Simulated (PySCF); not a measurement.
Computed spectra and the visible range. Vertical TDDFT excitations of isolated species (PySCF; the level stands beside each; core orbitals frozen in the response), one conformer each, no solvent. Ions are computed without counter-ions or solvent.

1. `C=Cc1cnccp1`
2. `C=[P@@]1(C)CC=C(F)C1`
3. `C(=O)[Si@](O)(S)C`
4. `[Si@H](NC)(C(=C)C)F`
5. `C1(F)CCP(CC)C=1`
6. `Fc1cc[s+]cc1`
7. `[S]=[V]([Cl])([Cl])[Cl]`

For which of them does the calculation put a singlet between 380 and 750 nm?

3 and 7.

1. (B3LYP/def2-SVPD on a GFN2-xTB geometry) 347 nm (f 0.005); 326 nm (f 0.088); 279 nm (f 0.001); 269 nm (f 0.046); 262 nm (f 0.007). No computed singlet lies in the visible range (380 to 750 nm); the lowest, at 347 nm, stands 0.31 eV above its violet end (3.26 eV); a Tamm–Dancoff triplet lies at 474 nm, without intensity as long as spin–orbit coupling is left out.
2. (CAM-B3LYP/def2-SVPD on a GFN2-xTB geometry) 245 nm (f 0.094); 235 nm (f 0.005); 217 nm (f 0.043); 206 nm (f 0.134); 197 nm (f 0.028).
3. (CAM-B3LYP/def2-SVPD on a GFN2-xTB geometry) 391 nm (f 0.003); 226 nm (f 0.014); 206 nm (f 0.026); 189 nm (f 0.031); 185 nm (f 0.007). S1 lies in the visible range (380 to 750 nm), at 391 nm, f = 0.0029; light of that wavelength is violet, and its complementary colour is yellow-green; a Tamm–Dancoff triplet lies at 498 nm, without intensity as long as spin–orbit coupling is left out.
4. (CAM-B3LYP/def2-SVPD on a GFN2-xTB geometry) 210 nm (f 0.003); 190 nm (f 0.000); 182 nm (f 0.006); 177 nm (f 0.286); 174 nm (f 0.018).
5. (PBE0/def2-SVPD on a GFN2-xTB geometry) 234 nm (f 0.083); 207 nm (f 0.032); 202 nm (f 0.001); 189 nm (f 0.077); 183 nm (f 0.006).
6. (wB97X-D/def2-SVPD on a GFN2-xTB geometry) 240 nm (f 0.034); 229 nm (f 0.131); 195 nm (f 0.000); 190 nm (f 0.006); 189 nm (f 0.242).
7. (CAM-B3LYP/def2-SVPD on a PBE0-D3(BJ)/def2-SVP geometry) 528 nm (f 0.000); 468 nm (f 0.006 summed over 2 states); 440 nm (f 0.005); 383 nm (f 0.000); 363 nm (f 0.001 summed over 2 states). 5 computed singlets (S1 to S5) lie in the visible range (380 to 750 nm), the largest f among them at 440 nm, f = 0.0049; light of that wavelength is blue, and its complementary colour is yellow; a Tamm–Dancoff triplet lies at 660 nm, without intensity as long as spin–orbit coupling is left out.

Wall-clock times: TDDFT wB97X-D/def2-SVPD (11 atoms), 28 s; TDDFT B3LYP/def2-SVPD (14 atoms), 37 s; TDDFT PBE0/def2-SVPD (18 atoms), 52 s; TDDFT CAM-B3LYP/def2-SVPD (4 runs, 5 to 18 atoms), 16 s to 2.8 min each. They ran on one thread of various Arm Neoverse and Intel Xeon processors (where recorded). Each time covers all that its run computed. Some hosts were shared with other jobs, which can slow a run.
